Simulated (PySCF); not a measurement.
A species of formula C8H11NSi has this rotational fingerprint, computed with PBE0/pcSseg-1 in PySCF (dipole) on a GFN2-xTB geometry, gas phase:

* Rotational constants: A = 2176, B = 798.0, C = 590.5 MHz
* Dipole components: |μa| = 1.66 D, |μb| = 2.62 D, |μc| = 0.00 D
* Inertial defect: -9.72 u·Å²
* κ: -0.74

Task: Which candidate fits, each taken in the one conformer that was computed?
A. `[CH:1]#[C:2][CH2:3][Si@@H:4]1[CH2:5][C@H:6]([C:7]#[N:8])[C@@H:9]1[CH3:10]` with C2–C3–Si4–C5 164°, C3–Si4–C5–C6 -126°, Si4–C5–C6–C7 136°, C5–C6–C9–C10 105°, C3–Si4–C9–C6 125°
B. `[cH:1]1[cH:2][cH:3][c:4]([CH:5]2[CH2:6][SiH2:7][CH2:8]2)[n:9][cH:10]1` with C3–C4–C5–C6 -55°
C. `C1(=C[SiH2][C@H]1C)C#C/C=N/C`
D. `[CH:1]#[C:2][CH2:3][Si@H:4]1[CH2:5][C@H:6]([CH2:7][C:8]#[N:9])[CH2:10]1` with C2–C3–Si4–C5 -45°, C5–C6–C7–C8 -176°, C3–Si4–C5–C6 123°, Si4–C5–C6–C7 107°, C5–C6–C10–Si4 11°, C3–Si4–C10–C6 -122°
E. `[CH3:1]/[CH:2]=[C:3](\[SiH3:4])[c:5]1[cH:6][cH:7][cH:8][cH:9][n:10]1` with C2–C3–C5–C6 -5°

Result: E. It is C/C=C(\[SiH3])c1ccccn1, an asymmetric top. The candidates at the same level (rigid rotor, commonest isotopes):

| SMILES | A (MHz) | B (MHz) | C (MHz) | μa (D) | μb (D) | μc (D) | Δ (u·Å²) | point group | rotor |
| --- | --- | --- | --- | --- | --- | --- | --- | --- | --- |
| c1ccc(C2C[SiH2]C2)nc1 | 3101 | 678.8 | 621.6 | 0.10 | 1.70 | 0.02 | -94.38 | near Cs | near-prolate asymmetric top |
| C#CC[Si@H]1C[C@H](CC#N)C1 | 2532 | 553.0 | 522.2 | 3.28 | 2.33 | 1.57 | -145.74 | C1 | near-prolate asymmetric top |
| C#CC[Si@@H]1C[C@H](C#N)[C@@H]1C | 2475 | 642.5 | 576.4 | 3.11 | 1.80 | 1.40 | -114.11 | C1 | near-prolate asymmetric top |
| C/N=C/C#CC1=C[SiH2][C@H]1C | 3623 | 395.5 | 364.8 | 0.33 | 0.87 | 0.32 | -31.91 | C1 | near-prolate asymmetric top |
| C/C=C(\[SiH3])c1ccccn1 | 2176 | 798.0 | 590.5 | 1.66 | 2.62 | 0.00 | -9.72 | near Cs | asymmetric top |

`C#CC[Si@H]1C[C@H](CC#N)C1` has B 31 % too low; `c1ccc(C2C[SiH2]C2)nc1` has A 43 % too high; `C#CC[Si@@H]1C[C@H](C#N)[C@@H]1C` has B 19 % too low; `C/N=C/C#CC1=C[SiH2][C@H]1C` has A 66 % too high. No structure here is proved a minimum.

Run times: 5 timed runs behind this (PBE0/pcSseg-1 NMR shielding; inputs of 21 atoms) needed 62 s to 3.4 min of wall time each (median 90 s), on one thread of various Arm Neoverse and Intel Xeon processors. The hosts were shared, so the times are rough.
